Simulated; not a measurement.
Consider the substitution at a C–Mg bond: `C[CH](C)[Mg][NH2]` + `OB(O)[TeH]` → `CC(C)[Te]B(O)O` + `[NH2][MgH]`.

Program: an electronic-structure code. Geometries: PBE0-D4/def2-TZVP. ΔE: electronic, gas phase. CCSD(T)/CBS is the MP2 limit (def2-TZVPP, def2-QZVPP) plus CCSD(T) − MP2 in def2-TZVPP, frozen cores. DFT in def2-TZVPP. HSE06 is defined as in plane-wave codes. Elements past krypton have def2 core potentials. For Mg, Te outer-core shells are correlated without core-valence functions, which leaves a few kJ/mol of doubt a bond. Each species was taken in one conformer, which may not be the lowest.

```
             level  ΔE (kJ/mol)  difference from CCSD(T)/CBS
       LDA (SPW92)        -21.9                          2.9
            B2PLYP        -18.5                          6.3
          PBE-QIDH        -23.4                          1.4
             HSE06        -14.6                         10.2
           LC-ωPBE        -15.4                          9.4
       HF/def2-SVP        -18.0                          6.8
      MP2/def2-SVP        -24.6                          0.2
  CCSD(T)/def2-SVP        -21.0                          3.8
SCS-MP2/def2-QZVPP        -27.7                         -2.9
    CCSD/CBS(def2)        -22.2                          2.6
       CCSD(T)/CBS        -24.8                            0
```

Largest T1 diagnostic among the species: 0.012.

At CCSD(T), def2-SVP lies +3.8 kJ/mol from the extrapolated value and def2-TZVPP −0.4 kJ/mol. From PBE to PBE0 (25 % exact exchange), in def2-TZVPP and without D4, ΔE moves by −3.2 kJ/mol. The D4 term adds −14.1 kJ/mol with B3LYP and −7.7 kJ/mol with PBE0; it sums over pairs of atoms, weighted by their polarisabilities, and B3LYP, whose exchange is more repulsive, gets the larger term.

B3LYP here is the variant with VWN-RPA as its local correlation; programs differ in this.

CCSD(T)/CBS has its own doubt, a few kJ/mol and more with outer-core shells, so smaller differences from it don't rank the levels.

Wall times of runs on species here (5 to 16 atoms): PBE0-D4/def2-TZVPP single point (4 runs), 0.77 to 2.5 s each on 2 to 4 threads, plus one NVIDIA H100 GPU for one of the runs; CCSD(T)/def2-SVP single point (4 runs), 0.4 to 4.2 s each on 2 to 4 threads, plus one NVIDIA H100 GPU for one of the runs; CCSD(T)/def2-QZVPP single point, 55 s on 2 threads; PBE0-D4/def2-TZVP vibrational analysis (4 runs), 17 s to 2.9 min each on 2 to 4 threads, plus one NVIDIA H100 GPU for one of the runs. The processor was AMD EPYC 9R45 (where recorded). Some hosts and some GPUs were shared, so the times are rough. The program was a development build.
